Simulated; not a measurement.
```yaml
crystal:
  periodic: [false, false, false]
  atoms:
    - {symbol: C, position_ang: [-0.275088, -0.911836, 1.218238]}
    - {symbol: C, position_ang: [0.677429, -0.541871, 0.164672]}
    - {symbol: Si, position_ang: [0.196230, 0.874712, -0.770179]}
    - {symbol: O, position_ang: [-1.167979, 0.606721, -1.471172]}
    - {symbol: F, position_ang: [1.256913, 1.238670, -1.805800]}
    - {symbol: F, position_ang: [0.082409, 2.112326, 0.118388]}
    - {symbol: H, position_ang: [0.055516, -1.754980, 1.746142]}
    - {symbol: H, position_ang: [-1.217379, -1.134595, 0.816984]}
    - {symbol: H, position_ang: [-0.401545, -0.133973, 1.909872]}
    - {symbol: H, position_ang: [1.626208, -0.345278, 0.573055]}
    - {symbol: H, position_ang: [0.811733, -1.337598, -0.509309]}
    - {symbol: H, position_ang: [-1.570527, 1.274900, -1.958348]}
basis:
  gaussian: {orbitals: def2-mTZVP, final_grid: {core_spheres: 20, valence_spheres: 16, degree: 47}}
magnetization: {spin_polarized: true, initial_magnetization: 1}
hamiltonian: {xc: {name: SPW92}, pseudopotentials: {relativity: none}}
output: {forces: true}
```

```sh
$ dft run in.yaml --threads 4 --pin off --events-out ev --progress --plain --max-ram 10444MiB
```

Output, abridged:

```
Error: a molecule whose nuclei and cores have a total charge of 58 cannot have a net charge of 0 together with 1 unpaired electrons
```

(1) Something in this input is off. What?

Answers

(1) The number of unpaired electrons doesn't fit the electron count. The program refused the input.
